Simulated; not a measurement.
Cost and result up the ladder for Ni(CO)4 (NiC₄O₄) (9 atoms). Charge 0, multiplicity 1. Geometry: PBE-D4/def2-SVP.

```xyz
9

Ni   -0.0014   -0.0007    0.0022
C    -1.3556    0.3875    1.1481
O    -2.2154    0.6413    1.8746
C     0.8720   -1.4867    0.5723
O     1.4281   -2.4320    0.9309
C     1.1569    1.3949   -0.0591
O     1.8961    2.2800   -0.1008
C    -0.6771   -0.2978   -1.6563
O    -1.1036   -0.4866   -2.7118
```

The program on 4 threads of AMD EPYC 9R45 on a shared host. Times are rough, and most runs start from the orbitals of an earlier one. No level here is sound enough to serve as a yardstick. Binding counts from free atoms at the same level (Ni triplet, C triplet, O triplet; other spins of the atoms weren't run), without zero-point energy or a counterpoise term.

Correlated methods freeze 13 core orbitals; core or outer-core shells of Ni are correlated, in sets that lack core-valence functions.

Run but left out: BHLYP-D4/def2-TZVP, B2PLYP/def2-TZVP (restricted singlet, unstable in another Hartree–Fock run and untested here); MP2/def2-TZVP, CCSD(T)/def2-SVP (restricted singlet, unstable towards broken spin symmetry).

Correlated methods converge slowly with the basis.

```csv
level,functions,wall time
PBE-D4/def2-SVP,143,0.55 s
LDA (SPW92)/def2-TZVP,293,0.8 s
PBE0-D4/def2-SVP,143,0.85 s
PBE-D4/def2-TZVP,293,1.2 s
r2SCAN-D4/def2-TZVP,293,2.2 s
CAM-B3LYP-D4/def2-TZVP,293,2.4 s
PBE0-D4/def2-TZVP (with forces),293,3.5 s
RPA@PBE/def2-TZVP,293,3.8 s
ωB97X-V/def2-TZVP (with forces),293,6.5 s
```

(1) Estimate what each level gives for the binding energy per atom (eV).

## Answers

(1) 
```csv
level,binding energy per atom (eV),remarks
PBE-D4/def2-SVP,6.26,restricted SCF unstable in HF
LDA (SPW92)/def2-TZVP,6.89,restricted SCF unstable in HF
PBE0-D4/def2-SVP,5.71,restricted SCF unstable in HF
PBE-D4/def2-TZVP,6.07,–
r2SCAN-D4/def2-TZVP,5.77,restricted SCF unstable in HF
CAM-B3LYP-D4/def2-TZVP,5.55,restricted SCF unstable in HF
PBE0-D4/def2-TZVP (with forces),5.58,restricted SCF unstable in HF
RPA@PBE/def2-TZVP,5.15,–
ωB97X-V/def2-TZVP (with forces),5.57,restricted SCF unstable in HF
```
